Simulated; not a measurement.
A set of 12 reactions (redistribution), with CCSD(T)/CBS values in kJ/mol:

```tsv
reaction	ΔE
`P[SiH2][SeH]` + `CS[SiH2]O` → `CSP` + `O[SiH2][SiH2][SeH]`	85.4
`[SiH3]BCl` + `CCOBF` → `FBBCl` + `CCO[SiH3]`	75.9
`N[SiH2][GeH2][NH2]` + `N[SiH2]S[Si](N)(F)F` → `[NH2][GeH2][Si](N)(F)F` + `N[SiH2]S[SiH2]N`	2.6
`[OH][SnH]([OH])[Br]` + `C[O][Al]([OH])[CH2]Cl` → `[OH][Sn]([OH])([OH])[Br]` + `C[O][AlH][CH2]Cl`	112.2
`C[SiH2]BO` + `F[SiH]([AlH2])[GeH3]` → `OB[SiH](F)[AlH2]` + `C[SiH2][GeH3]`	-4.1
`N[SiH2][GeH2][NH2]` + `C1=C[SiH2]O1` → `N[SiH2][GeH3]` + `NC1=C[SiH2]O1`	0.6
`[F][Sn]([F])([SiH3])[Cl]` + `FC(F)(F)C1=CC(C(F)(F)F)=[O+][Al-]([F])([Cl])[O]1` → `[F][Sn]([SiH3])([Cl])[Cl]` + `FC(F)(F)C1=CC(C(F)(F)F)=[O+][Al-]([F])([F])[O]1`	-58.5
`[OH][Zr]([F])([SH])[Cl]` + `CNBF` → `C[NH][Zr]([OH])([F])[Cl]` + `FBS`	86.2
`[SiH3][SiH2][GeH2][SiH2][GeH3]` + `[F][SnH]([Cl])[GeH3]` → `[F][SnH]([SiH3])[Cl]` + `[GeH3][SiH2][GeH2][SiH2][GeH3]`	3.1
`[OH][AlH][SiH2][SeH]` + `F[SiH2]P` → `[OH][AlH][SiH2]P` + `F[SiH2][SeH]`	-8.0
`[SH][In]([SH])[SH]` + `[F][In]([Cl])[O][SiH3]` → `[F][In]([SH])[SH]` + `[SiH3][O][In]([SH])[Cl]`	-16.0
`[CH3][GeH]1[SiH2][SiH2]1` + `C[O][GeH]([OH])[OH]` → `[SiH2]1[SiH2][GeH2]1` + `C[O][Ge]([CH3])([OH])[OH]`	-20.5
```

Computed with an electronic-structure code on PBE0-D4/def2-TZVP structures; ΔE is electronic, products minus reactants. CCSD(T)/CBS adds triple-zeta CCSD(T) − MP2 to the extrapolated MP2 energy (def2 sets, frozen cores). This one scheme is used for every species. Functionals use def2-TZVPP. B3LYP here is the variant with VWN-RPA as its local correlation; programs differ in this. def2 core potentials past Kr. For Br, Ge, In, Se, Sn, Zr outer-core shells are correlated without core-valence functions, which leaves a few kJ/mol of doubt a bond. Scalar relativity is left out up to krypton. One conformer a species, not always the lowest. Close contacts that the SMILES don't draw, and that count in the energies: Cl···Al 2.55 Å in `C[O][AlH][CH2]Cl`.

(1) Give the mean, mean absolute and largest difference (level minus CCSD(T)/CBS, kJ/mol) for: PBE-D4, r2SCAN-D4, PBE0-D4, ωB97X-V, ωB97M-V, B2PLYP, r2SCAN, B3LYP, HF/def2-TZVPP, SCS-MP2/def2-TZVPP, CCSD/def2-TZVPP, SCS-MP2/def2-QZVPP, MP2/CBS(def2), CCSD/CBS(def2). (Best estimate.)

The largest T1 diagnostic in the set is 0.017, for `[OH][Zr]([F])([SH])[Cl]` (customary mark 0.02).

CCSD(T)/CBS is a level of theory with its own doubt, and the functionals carry their triple-zeta basis error, so these figures describe this set and don't rank the functionals.

## Answers

(1) The program gave:
```tsv
level	mean	mean absolute	largest
PBE-D4	-1.3	5.0	-15.6
r2SCAN-D4	-0.4	3.5	-16.4
PBE0-D4	-0.8	3.7	-18.4
ωB97X-V	-0.6	2.2	-11.9
ωB97M-V	0.0	2.1	-10.4
B2PLYP	0.1	1.6	-6.0
r2SCAN	-0.3	3.5	-16.5
B3LYP	-0.4	3.2	-11.0
HF/def2-TZVPP	0.5	4.9	-11.5
SCS-MP2/def2-TZVPP	0.3	2.2	-4.7
CCSD/def2-TZVPP	0.4	1.3	6.4
SCS-MP2/def2-QZVPP	0.2	1.9	-6.4
MP2/CBS(def2)	0.2	1.6	6.1
CCSD/CBS(def2)	0.0	1.0	3.9
```

Wall times of runs on species here (5 to 17 atoms): PBE-D4/def2-TZVPP single point (47 runs), 0.7 to 8.5 s each on 2 to 11 threads, plus one NVIDIA H100 GPU for 10 of the runs; wB97X-V/def2-TZVPP single point (47 runs), 1.8 to 24 s each on 2 to 11 threads, plus one NVIDIA H100 GPU for 10 of the runs; MP2/def2-QZVPP single point (44 runs), 3.5 to 64 s each on 2 to 11 threads, plus one NVIDIA H100 GPU for 13 of the runs; PBE0-D4/def2-TZVP vibrational analysis (32 runs), 15 s to 6.4 min each on 2 to 4 threads, plus one NVIDIA H100 GPU for 2 of the runs. They ran on various AMD EPYC, Arm Neoverse and Intel Xeon processors (where recorded). Some hosts and some GPUs were shared, so the times are rough. The program was a development build.
